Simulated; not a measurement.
The gradient vanishes at this geometry of CH5Si2 (charge -1).

```xyz
8

Si     0.5304     0.2536    -0.1772
C     -1.3202    -0.2508     0.0875
Si     2.2628    -0.6409     0.8461
H      0.4772     1.3656    -1.2175
H     -1.9895     0.3517    -0.5467
H     -1.4846    -1.3113    -0.1600
H     -1.6275    -0.1069     1.1352
H      3.1514     0.3391     0.0327
```
Charge -1, spin multiplicity 1.

Question: Is this stationary point a minimum or a saddle point for PBE-D3(BJ)/def2-TZVPD, restricted as run? Give the evidence from the Hessian.

Answer: First-order saddle, 153i cm⁻¹. Vibrational wavenumbers (cm⁻¹): 153i, 158, 214, 454, 471, 537 (the lowest ones). The lowest imaginary mode moves mainly H5, H6, H7, H4. Stepping along it and relaxing lowers the energy by 1.12 kcal/mol: the bonds are kept (that point against this one: another conformation, H–C–Si–Si torsions 0/119/120° against 60/180°), and the point group is then Cs (minimum). The finite-difference Hessian keeps the D3 coordination weights fixed.
